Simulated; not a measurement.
`C[SiH2]SP` + `[SH][Ti]([Cl])([Cl])[Cl]` → `C[SiH2][S][Ti]([Cl])([Cl])[Cl]` + `PS`  (ligand exchange at the Si–S bond)

Isolated molecules relaxed with PBE0-D4/def2-TZVP; ΔE leaves out vibrations. CCSD(T)/CBS is the MP2 limit (def2-TZVPP, def2-QZVPP) plus CCSD(T) − MP2 in def2-TZVPP, frozen cores. This one scheme is used for every species. DFT in def2-TZVPP. For Ti outer-core shells are correlated without core-valence functions, which leaves a few kJ/mol of doubt a bond. Scalar relativity is left out up to krypton. One conformer a species, not always the lowest.

Q: Is it downhill or uphill in electronic energy at CCSD(T)/CBS, and by how much? (An estimate is asked.)

A: Computed: Downhill: ΔE = -0.22 eV.

Q: What do these levels give: CAM-B3LYP-D4, BHLYP, CCSD(T)/def2-TZVPP, MP2/def2-QZVPP, SCS-MP2/def2-QZVPP, HF/CBS(def2)? (Best estimate.)

A: Computed: CAM-B3LYP-D4 -0.17, BHLYP -0.12, CCSD(T)/def2-TZVPP -0.20, MP2/def2-QZVPP -0.26, SCS-MP2/def2-QZVPP -0.22, HF/CBS(def2) -0.09 eV.

Q: What do rigid-rotor, harmonic-oscillator terms from PBE0-D4/def2-TZVP frequencies (298.15 K, 1 bar) make of the CCSD(T)/CBS value? (Best estimate.)

A: The calculation gave: ΔZPE = +0.03 eV, ΔH = -0.19 eV, ΔS = -11 J/(mol·K), ΔG = -0.15 eV. Modes under 50 cm⁻¹ make the entropy rough.

Largest T1 diagnostic among the species: 0.026, so the coupled-cluster value is less sure than usual.

Leaving LDA and LC-ωPBE aside and taking each functional with its dispersion term where it has one, the values, not all of them listed here, spread over 0.04 eV, from BHLYP-D4 to B2PLYP. LDA lies −0.04 eV from PBE without D4. In def2-TZVPP, CCSD(T) changes the Hartree–Fock value by −0.11 eV (the triples alone add −0.03 eV) and MP2 changes it by −0.16 eV.

Wall-clock times of runs on species here (5 to 12 atoms): LC-wPBE/def2-TZVPP single point (3 runs), 1.1 to 16 s each on 2 to 4 threads, plus one NVIDIA H100 GPU for one of the runs; PBE0-D4/def2-TZVP vibrational analysis (4 runs), 20 s to 3.7 min each on 2 to 4 threads, plus one NVIDIA H100 GPU for one of the runs. They ran on Arm Neoverse V1 or Arm Neoverse V2 (where recorded). Some hosts and some GPUs were shared, so the times are rough. The program was a development build.
